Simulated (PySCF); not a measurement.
BH2F, SMILES BF.

Geometry: PBE0-D3(BJ)/def2-TZVPD.

The numbers are results of PBE0-D3(BJ)/def2-TZVPD in PySCF, not measurements.

Harmonic, unscaled wavenumbers; measured fundamentals usually lie a few per cent lower.

| mode | ν (cm⁻¹) | IR (km/mol) | moving atoms (share of kinetic energy) |
|---|---|---|---|
| 1 | 1014 | 52.4 | H 74 %, B 19 % |
| 2 | 1077 | 67.3 | H 72 %, B 27 % |
| 3 | 1178 | 16.5 | H 69 %, F 22 %, B 9 % |
| 4 | 1358 | 178.7 | B 53 %, H 28 %, F 18 % |
| 5 | 2573 | 71.8 | H 96 % |
| 6 | 2677 | 175.1 | H 87 %, B 13 % |
